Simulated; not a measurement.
The promethium ion Pm+, 60 electrons, occupied as [Xe] 4f5.25 6s0.75 (fractional occupations, a model configuration).

Method: Dirac Kohn-Sham, PBE, spin-unpolarised, spherical densities, point nucleus; open shells fill j = l - 1/2 first; computed with a radial shooting solver on a logarithmic mesh with Libxc functionals.

Energy parts (eV):
| part | energy |
|---|---|
| total | -272847.29 |
| kinetic | 295071.39 |
| electron-nucleus | -667385.53 |
| Hartree | 105715.96 |
| exchange-correlation | -6249.11 |

Orbitals (lengths in bohr, moments of r in powers of bohr):
\begin{tabular}{lrrrrrr}
orbital & occ. & eigenvalue (eV) & <1/r> & <r^4> & <r^2> & <r> \\ \hline
1s1/2 & 2 & -44985.13 & 67.44 & 1.417e-06 & 0.0007316 & 0.02318 \\
2s1/2 & 2 & -7313.649 & 15.99 & 0.0002288 & 0.01150 & 0.09845 \\
2p1/2 & 2 & -6925.598 & 15.97 & 0.0001427 & 0.008390 & 0.08244 \\
2p3/2 & 4 & -6365.332 & 14.30 & 0.0001825 & 0.009637 & 0.08896 \\
3s1/2 & 2 & -1597.549 & 5.805 & 0.009084 & 0.07744 & 0.2601 \\
3p1/2 & 2 & -1431.296 & 5.718 & 0.008353 & 0.07254 & 0.2498 \\
3p3/2 & 4 & -1318.632 & 5.297 & 0.01005 & 0.07982 & 0.2624 \\
3d3/2 & 4 & -1029.938 & 5.169 & 0.007465 & 0.06447 & 0.2339 \\
3d5/2 & 6 & -1005.523 & 5.063 & 0.007905 & 0.06652 & 0.2378 \\
4s1/2 & 2 & -320.6777 & 2.413 & 0.2298 & 0.3972 & 0.5931 \\
4p1/2 & 2 & -257.4609 & 2.307 & 0.2661 & 0.4214 & 0.6084 \\
4p3/2 & 4 & -232.9133 & 2.166 & 0.3197 & 0.4617 & 0.6371 \\
4d3/2 & 4 & -129.0324 & 1.945 & 0.4818 & 0.5424 & 0.6834 \\
4d5/2 & 6 & -124.6760 & 1.909 & 0.5116 & 0.5587 & 0.6937 \\
4f5/2 & 5.25 & -6.6342 & 1.288 & 11.07 & 1.674 & 1.084 \\
4f7/2 & 0 & -6.1802 & 1.268 & 12.88 & 1.770 & 1.109 \\
5s1/2 & 2 & -46.5373 & 0.9174 & 8.306 & 2.361 & 1.448 \\
5p1/2 & 2 & -29.8203 & 0.8019 & 14.59 & 3.055 & 1.639 \\
5p3/2 & 4 & -26.6134 & 0.7515 & 18.39 & 3.421 & 1.734 \\
6s1/2 & 0.75 & -7.9336 & 0.3116 & 504.4 & 18.34 & 4.038 \\
\end{tabular}

The highest occupied level is 4f5/2 at -6.634 eV. Summed over all electrons, <r^2> = 57.41 bohr^2, which gives a Langevin (diamagnetic) susceptibility term of -45.5 x 10^-6 cm^3/mol. The density falls to 0.001 e/bohr^3 at r = 4.40 bohr.

The run behind this took 0.18 s (wall time) on one thread (processor not recorded).
